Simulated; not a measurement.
Isolated molecules relaxed with PBE0-D4/def2-TZVP; ΔE leaves out vibrations. CCSD(T)/CBS is the MP2 limit (def2-TZVPP, def2-QZVPP) plus CCSD(T) − MP2 in def2-TZVPP, frozen cores. Functionals use def2-TZVPP. B3LYP here is the variant with VWN-RPA as its local correlation; programs differ in this. Each species was taken in one conformer, which may not be the lowest.

Consider the ligand exchange at the Si–C bond: `O[SiH](O)C[SiH2]Cl` + `CN[SiH2]F` → `CN([SiH2]F)[SiH](O)O` + `C[SiH2]Cl`.

```json
{"level": "B3LYP", "ΔE (eV)": "-0.52"}
{"level": "MP2/def2-QZVPP", "ΔE (eV)": "-0.55"}
```

Q: What does CCSD(T)/CBS give? (An estimate is asked.)

A: the program gave: -0.54 eV. The listed levels differ from it by 0.02, -0.01 eV.

Largest T1 diagnostic among the species: 0.012.

In def2-TZVPP, CCSD(T) changes the Hartree–Fock value by +0.05 eV (the triples alone add +0.00 eV) and MP2 changes it by +0.05 eV.

CCSD(T)/CBS has its own doubt, a few kJ/mol and more with outer-core shells, so smaller differences from it don't rank the levels.

Wall times of runs on species here: PBE0-D4/def2-TZVP vibrational analysis (2 runs), 74 s to 3.2 min each. They ran on 2 threads of AMD EPYC 7R13 (where recorded). Some shared hosts; development build.
